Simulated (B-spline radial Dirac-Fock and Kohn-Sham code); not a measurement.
**Scattering functions of Th⁸⁴⁺**

System: Th⁸⁴⁺, configuration [He] 2s2 2p2.

Calculated with a B-spline atomic structure program, using Dirac-Fock densities. f₀ is the Fourier transform of the spherical electron density, S the Waller-Hartree incoherent function, and s = sin θ/λ. The electron scattering factor follows from the Mott-Bethe formula f_e = 0.023934 Å⁻¹·(Z − f₀)/s².

```csv
s (Å⁻¹),f₀,S,f_e (Å)
0,6.000,0.000,–
0.07,5.999,0.001,410.300
0.08,5.999,0.001,314.136
0.11,5.999,0.002,166.156
0.13,5.998,0.003,118.965
0.17,5.997,0.005,69.569
0.21,5.995,0.007,45.591
0.26,5.993,0.011,29.743
0.33,5.988,0.018,18.464
0.41,5.982,0.027,11.963
0.52,5.970,0.044,7.438
0.65,5.954,0.069,4.761
0.81,5.928,0.106,3.067
1.02,5.887,0.166,1.935
1.28,5.824,0.259,1.230
1.6,5.728,0.396,0.788
2.01,5.580,0.606,0.500
2.52,5.360,0.909,0.319
3.16,5.042,1.330,0.204
3.96,4.602,1.876,0.130
4.96,4.035,2.521,0.084
6.22,3.364,3.198,0.054
7.8,2.676,3.801,0.034
```

f₀ starts at the number of electrons, 6, and has fallen to half at s ≈ 7.06 Å⁻¹. The sum of ⟨r²⟩ over the electrons is 0.01495 bohr². For an ion f_e diverges as s goes to zero, because of the net charge.
